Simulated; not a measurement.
Reactions of `[OH][W]([OH])(=[S])=[S]`.

Computed with an electronic-structure code on PBE0-D4/def2-TZVP structures; ΔE is electronic, products minus reactants. CBS: MP2 limit from def2 TZ/QZ plus the TZ coupled-cluster correction, frozen cores. This one scheme is used for every species. DFT in def2-TZVPP. B3LYP here is the variant with VWN-RPA as its local correlation; programs differ in this. def2 core potentials past Kr. For Mo, Ti, W, Y outer-core shells are correlated without core-valence functions, which leaves a few kJ/mol of doubt a bond. Scalar relativity is left out up to krypton. One conformer a species, not always the lowest.

```json
{"reaction": "`[OH][W]([OH])(=[S])=[S]` + `CN(C)[SiH](N)F` → `C[N](C)[W]([OH])(=[S])=[S]` + `N[SiH](O)F`", "ωB97M-V (kJ/mol)": "-34", "B3LYP-D4 (kJ/mol)": "-38", "PBE0-D4 (kJ/mol)": "-37", "PBE-D4 (kJ/mol)": "-35", "CCSD(T)/CBS(def2) (kJ/mol)": "-49"}
{"reaction": "`[OH][W]([OH])(=[S])=[S]` + `CBCl` → `[OH][W](=[S])(=[S])[Cl]` + `CBO`", "ωB97M-V (kJ/mol)": "-69", "B3LYP-D4 (kJ/mol)": "-73", "PBE0-D4 (kJ/mol)": "-71", "PBE-D4 (kJ/mol)": "-70", "CCSD(T)/CBS(def2) (kJ/mol)": "-75"}
{"reaction": "`[OH][W]([OH])(=[S])=[S]` + `CCCC(C)=O` → `[CH3][W]([OH])(=[S])=[S]` + `CCCC(=O)O`", "ωB97M-V (kJ/mol)": "47", "B3LYP-D4 (kJ/mol)": "53", "PBE0-D4 (kJ/mol)": "45", "PBE-D4 (kJ/mol)": "48", "CCSD(T)/CBS(def2) (kJ/mol)": "50"}
{"reaction": "`[OH][W]([OH])(=[S])=[S]` + `CBCCO` → `[CH3][W]([OH])(=[S])=[S]` + `OBCCO`", "ωB97M-V (kJ/mol)": "-39", "B3LYP-D4 (kJ/mol)": "-35", "PBE0-D4 (kJ/mol)": "-36", "PBE-D4 (kJ/mol)": "-32", "CCSD(T)/CBS(def2) (kJ/mol)": "-43"}
{"reaction": "`[OH][W]([OH])(=[S])=[S]` + `[F][Ti]([F])([F])[F]` → `[OH][W]([F])(=[S])=[S]` + `[OH][Ti]([F])([F])[F]`", "ωB97M-V (kJ/mol)": "18", "B3LYP-D4 (kJ/mol)": "17", "PBE0-D4 (kJ/mol)": "20", "PBE-D4 (kJ/mol)": "20", "CCSD(T)/CBS(def2) (kJ/mol)": "17"}
{"reaction": "`[OH][W]([OH])(=[S])=[S]` + `[CH3][Mo](=[O])(=[O])[F]` → `[OH][W]([F])(=[S])=[S]` + `[CH3][Mo](=[O])(=[O])[OH]`", "ωB97M-V (kJ/mol)": "4", "B3LYP-D4 (kJ/mol)": "3", "PBE0-D4 (kJ/mol)": "5", "PBE-D4 (kJ/mol)": "4", "CCSD(T)/CBS(def2) (kJ/mol)": "5"}
{"reaction": "`[OH][W]([OH])(=[S])=[S]` + `[Cl][Y]([Cl])[Cl]` → `[OH][W](=[S])(=[S])[Cl]` + `[OH][Y]([Cl])[Cl]`", "ωB97M-V (kJ/mol)": "18", "B3LYP-D4 (kJ/mol)": "14", "PBE0-D4 (kJ/mol)": "17", "PBE-D4 (kJ/mol)": "13", "CCSD(T)/CBS(def2) (kJ/mol)": "12"}
```

Largest T1 diagnostic: 0.025, for `[CH3][Mo](=[O])(=[O])[OH]`.

Wall times of runs on species here (4 to 16 atoms): PBE-D4/def2-TZVPP single point (19 runs), 0.85 to 3.9 s each on 2 to 4 threads, plus one NVIDIA H100 GPU for 4 of the runs; B3LYP-D4/def2-TZVPP single point (19 runs), 1.6 to 7 s each on 2 to 4 threads, plus one NVIDIA H100 GPU for 4 of the runs; PBE0-D4/def2-TZVP relaxation (19 runs), 6 to 98 s each on 2 to 4 threads, plus one NVIDIA H100 GPU for 4 of the runs; PBE0-D4/def2-TZVP vibrational analysis (14 runs), 39 s to 3.1 min each on 2 to 4 threads, plus one NVIDIA H100 GPU for one of the runs. They ran on various AMD EPYC, Arm Neoverse and Intel Xeon processors (where recorded). Some hosts and some GPUs were shared, and the program was a development build.
